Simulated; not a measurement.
Reaction (ligand exchange at a Ge–C bond): `[CH3][Ge]([F])([Cl])[C]#N` + NH₃ → `[CH3][Ge]([NH2])([F])[Cl]` + `C#N`

Isolated molecules relaxed with PBE0-D4/def2-TZVP; ΔE leaves out vibrations. CCSD(T)/CBS adds triple-zeta CCSD(T) − MP2 to the extrapolated MP2 energy (def2 sets, frozen cores). This one scheme is used for every species. Functionals use def2-TZVPP. For Ge outer-core shells are correlated without core-valence functions, which leaves a few kJ/mol of doubt a bond. Scalar relativity is left out up to krypton. Each species was taken in one conformer, which may not be the lowest.

`[CH3][Ge]([F])([Cl])[C]#N`:

```xyz
9

C    -0.205    1.342    0.043
Ge   -0.298   -0.552   -0.243
F    -0.360   -0.903   -1.928
Cl   -2.004   -1.458    0.638
C     1.244   -1.502    0.396
N     2.185   -2.018    0.810
H    -1.096    1.810   -0.373
H     0.683    1.734   -0.453
H    -0.149    1.546    1.112
```

NH₃:

Cartesian coordinates in Å:
```
N 0.223 -0.172 0.010
H -0.503 -0.534 -0.596
H -0.191 -0.040 0.925
H 0.472 0.745 -0.339
```

`[CH3][Ge]([NH2])([F])[Cl]`:

Cartesian coordinates in Å:
```
C 0.163 -0.297 -1.489
Ge 0.001 -0.369 0.425
N -0.589 1.163 1.190
F -1.180 -1.547 0.888
Cl 1.839 -1.109 1.280
H 0.919 0.436 -1.770
H -0.798 -0.014 -1.920
H 0.461 -1.276 -1.862
H -0.849 1.059 2.161
H 0.034 1.954 1.097
```

`C#N`:

Cartesian coordinates in Å:
```
C -0.022 -0.014 -0.003
N 0.948 0.584 0.120
H -0.927 -0.570 -0.117
```

Question: Is it downhill or uphill in electronic energy at CCSD(T)/CBS, and by how much? (Estimate.)

Answer: the program gave: Downhill: ΔE = -12.0 kJ/mol.

Question: What do these levels give: BLYP-D4, r2SCANh-D4, PBE-QIDH, PBE, HF/def2-TZVPP, CCSD/def2-TZVPP? (Estimate.)

Answer: Computed: BLYP-D4 -10.4, r2SCANh-D4 -11.7, PBE-QIDH -9.9, PBE -7.9, HF/def2-TZVPP -13.0, CCSD/def2-TZVPP -9.7 kJ/mol.

Question: What do rigid-rotor, harmonic-oscillator terms from PBE0-D4/def2-TZVP frequencies (298.15 K, 1 bar) make of the CCSD(T)/CBS value? (Best estimate.)

Answer: Computed: ΔZPE = -1.1 kJ/mol, ΔH = -14.6 kJ/mol, ΔS = -1 J/(mol·K), ΔG = -14.3 kJ/mol.

Largest T1 diagnostic among the species: 0.014.

From BLYP to BHLYP (50 % exact exchange), in def2-TZVPP and without D4, ΔE moves by −3.5 kJ/mol. In def2-TZVPP, CCSD(T) changes the Hartree–Fock value by +4.5 kJ/mol (the triples alone add +1.1 kJ/mol) and MP2 changes it by +4.9 kJ/mol.

Wall-clock times of runs on species here (3 to 10 atoms): BLYP-D4/def2-TZVPP single point (4 runs), 0.3 to 4.1 s each; PBE0-D4/def2-TZVPP single point (4 runs), 0.3 to 6.5 s each; r2SCANh-D4/def2-TZVPP single point (4 runs), 0.65 to 11 s each; PBE0-D4/def2-TZVP relaxation (4 runs), 1.3 to 62 s each; PBE0-D4/def2-TZVP vibrational analysis (4 runs), 3.6 s to 5 min each; CCSD(T)/def2-TZVPP single point (4 runs), 0.6 s to 7.9 min each. They ran on 2 to 4 threads of AMD EPYC 7R13 or Arm Neoverse V2 (where recorded). Some hosts were shared with other jobs. The program was a development build.
